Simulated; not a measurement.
Input:

Input:
```yaml
crystal:
  periodic: [false, false, false]
  atoms:
    - {symbol: Cu, position_ang: [-0.31065458, -0.17551973, -0.26451495]}
    - {symbol: O, position_ang: [0.98699540, 0.46011892, 0.82919684]}
    - {symbol: H, position_ang: [1.11301966, 1.40912091, 1.03735889]}
basis:
  gaussian:
    orbitals: def2-TZVPD
hamiltonian:
  xc: {name: r2SCAN0}
total_charge: 1
magnetization: {spin_polarized: true, initial_magnetization: 1}
output: {forces: true}
```

Q: Predict the final energy.

A: -1715.91643 Eh (r2SCAN0/def2-TZVPD). The basis has 97 functions.

The spin state was set by rule; other spins were not relaxed.
